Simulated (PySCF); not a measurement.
C2H6Mg, triplet, geometry from GFN2-xTB (such geometries of metal compounds can be far from the true shape) (a higher spin typed on purpose: for a closed-shell molecule this is an excited state).

Here is a job for PySCF.
```python
from pyscf import gto, scf, dft

mol = gto.M(
    atom='''
Mg    0.006492    0.006596    0.009254
C     1.776502    0.275413   -1.453055
H     2.442280   -0.566723   -1.296536
H     2.249841    1.220078   -1.207203
H     1.353384    0.279702   -2.452066
C    -1.783744   -0.282771    1.442733
H    -2.267497   -1.208450    1.149181
H    -2.433159    0.575990    1.309535
H    -1.379303   -0.335604    2.447980
''',
    basis='6-31+g*',
    charge=0,
    spin=2,
    verbose=4,
)

mf = dft.UKS(mol)
mf.xc = 'b3lyp'
mf = mf.density_fit(auxbasis='def2-universal-jkfit')
mf.kernel()
mf.analyze()
```

Task: What does this run give for the dipole moment, number of basis functions, nuclear repulsion energy, HOMO energy, total energy?

Result: 
The dipole moment is 0.11 D, the number of basis functions is 70 and the nuclear repulsion energy is 74.5608 Eh. The HOMO energy comes out as -3.01 eV and the total energy comes out as -279.7679 Eh.

These values belong to the state on which the SCF converged, which isn't shown to be the lowest.
